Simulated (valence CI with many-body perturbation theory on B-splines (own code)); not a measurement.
## Run record, Lr LXIV

Calculated by relativistic CI+MBPT: four valence electrons over a frozen Dirac-Fock core [Kr], radial functions for each j: 6 s, 6 p, 5 d, 5 f, 1 g, with the one-electron correlation potential Σ1 (screened to all orders), the two-electron term Σ2, the three-electron term Σ3, Breit, model QED; selected single and double excitations, second order for the rest, scaled by the run's own slope (own B-spline code, finite nucleus).

Command, and the settings that its task file holds:

```sh
python run_cv.py task.json out
```

```
atom Lr  Z=103  mass_number=266  rms_radius_fm=5.9465
core [Kr]
valence 4d4
avg = 1
basis = S
breit = 1
cap = 10000
capref = 1200
cscale = 1
de = 0.0
dress = 0
eps = 2e-08
extrap = 1
h = 0.27
hh = 1
l2 = 3
lcore = 6
maxit = 60
n2 = 5
natural = 1
nlev = 21
nno = [3, 3, 3, 3, 1]
nroot = 26
nsp = [3, 3, 2, 2, 0]
pt2 = 1
qed = 1
rpa = 1
s1 = 1
s2 = 1
s3 = 1
screen = 1
tol = 0.03
whole = 1
```

It took 27 s on 1 thread of Arm Neoverse V2, with other jobs on the host.

Log. The first blocks belong to the next ion, which gives the ionisation energy. Fields: 2J, parity (1 odd), roots, reference size, generating configurations, candidates as configurations/state functions, variational space P, stored matrix elements, Davidson steps; e2 is the range of second-order energies in hartree. The first line gives the box (bohr), its intervals, the orbitals and the steps of their self-consistent field. Window is the range of levels sought, series limit the energy at which the first omitted orbital would enter, core excitation an estimate of the first excitation out of the core, left out the lowest levels not solved, and shifts from estimates the range by which levels moved from their first estimate, all in cm⁻¹.

```
rmax 2.3 intervals 55 orbitals 40 references ['4d4', '4d3 4f', '4d2 4f2', '4d 4f3', '4d3 5s'] scf 3 t 0.8
2J=3 par=0 roots 2 ref 38 generators 3 cand 792/1911 P 429/999 nnz 0 it 0
2J=3 par=0 roots 2 ref 38 generators 5 cand 1034/2559 P 666/1656 nnz 0 it 2
   second order: generators 10 cand 1454/3419 e2 -0.00001 -0.00000
reference levels 697, estimated 26, window 1780822 1/cm; series limit 16690645, core excitation 2226028
2J=0 par=0 roots 3 ref 26 generators 7 cand 2877/6572 P 974/1872 nnz 0 it 1
2J=0 par=0 roots 3 ref 26 generators 8 cand 2618/6014 P 1266/2601 nnz 9.4e+05 it 3
   second order: generators 9 cand 2326/5285 e2 -0.00001 -0.00000
2J=2 par=0 roots 3 ref 44 generators 5 cand 2820/17606 P 727/3551 nnz 3e+06 it 2
2J=2 par=0 roots 3 ref 44 generators 10 cand 2948/17947 P 1107/5444 nnz 5.8e+06 it 2
   second order: generators 10 cand 2568/16054 e2 -0.00002 -0.00001
2J=8 par=0 roots 5 ref 85 generators 5 cand 2604/27480 P 500/3584 nnz 3.2e+06 it 2
2J=8 par=0 roots 5 ref 85 generators 11 cand 3182/31379 P 1144/7845 nnz 1.2e+07 it 2
   second order: generators 14 cand 3230/35649 e2 -0.00003 -0.00001
2J=4 par=0 roots 5 ref 78 generators 4 cand 2633/24692 P 545/3605 nnz 3.1e+06 it 2
2J=4 par=0 roots 5 ref 78 generators 9 cand 3188/28016 P 1175/8055 nnz 1.2e+07 it 2
   second order: generators 10 cand 2558/23566 e2 -0.00002 -0.00001
2J=6 par=0 roots 4 ref 77 generators 4 cand 2666/28296 P 461/3606 nnz 3.4e+06 it 2
2J=6 par=0 roots 4 ref 77 generators 10 cand 3216/32093 P 1067/7980 nnz 1.3e+07 it 2
   second order: generators 11 cand 2610/27719 e2 -0.00003 -0.00002
2J=10 par=0 roots 2 ref 63 generators 2 cand 722/3272 P 538/3573 nnz 3.4e+06 it 2
2J=10 par=0 roots 2 ref 63 generators 6 cand 3019/26133 P 880/5571 nnz 7.2e+06 it 2
   second order: generators 8 cand 2677/24135 e2 -0.00002 -0.00002
2J=12 par=0 roots 2 ref 54 generators 2 cand 409/1446 P 752/3351 nnz 2.9e+06 it 1
2J=12 par=0 roots 2 ref 54 generators 6 cand 2597/19372 P 895/4119 nnz 3.8e+06 it 2
   second order: generators 8 cand 2454/18604 e2 -0.00002 -0.00002
left out: unestimated 2601157, estimated 2560338, shifts from estimates -1 to 14
operators 2.2
```

The Davidson iterations converged. The settings are bad on purpose, so the numbers may not be properties of the ion.

No measured spectrum was set against this ion. As an estimate, large intervals hold to a few tenths of a per cent, small ones and those within an open d or f shell to about a per cent. The list stops below the first excitations out of the core. Only levels of the ground parity were solved; by the run's estimate the other parity begins above the list, which can be wrong where configurations are misplaced.

```yaml
Valence_energy: -661.0722 hartree
Ionisation_energy: "4362.2 eV (NIST: 4360 ± 19 eV (theoretical))"
Reference_configurations_for_the_orbitals: 4d4, 4d3 4f, 4d2 4f2, 4d 4f3, 4d3 5s
Radial_orbitals: 40
Box_radius: 2.333 bohr
Largest_variational_space: 8055
Lowest_levels: (4d3/2^4) J=0 0, (4d3/2^3 4d5/2) J=1 791140, (4d3/2^3 4d5/2) J=4 854760, (4d3/2^3 4d5/2) J=2 874020, (4d3/2^3 4d5/2) J=3 888090, (4d3/2^2 4d5/2^2) J=2 [a] 1623100, (4d3/2^2 4d5/2^2) J=0 1627300, (4d3/2^2 4d5/2^2) J=4 [a] 1645300, (4d3/2^2 4d5/2^2) J=3 [a] 1652800, (4d3/2^2 4d5/2^2) J=5 1672500, (4d3/2^2 4d5/2^2) J=6 1690500, (4d3/2^2 4d5/2^2) J=1 1699700, (4d3/2^2 4d5/2^2) J=3 [b] 1709900, (4d3/2^2 4d5/2^2) J=4 [b] 1719100 cm⁻¹
```

Levels are named by their leading jj configuration (3d3/2^4 stands for four electrons in 3d with j = 3/2), which in mixed levels can hold well under half, so a name can repeat and another be missing. Letters in brackets count levels of one name in rising energy.
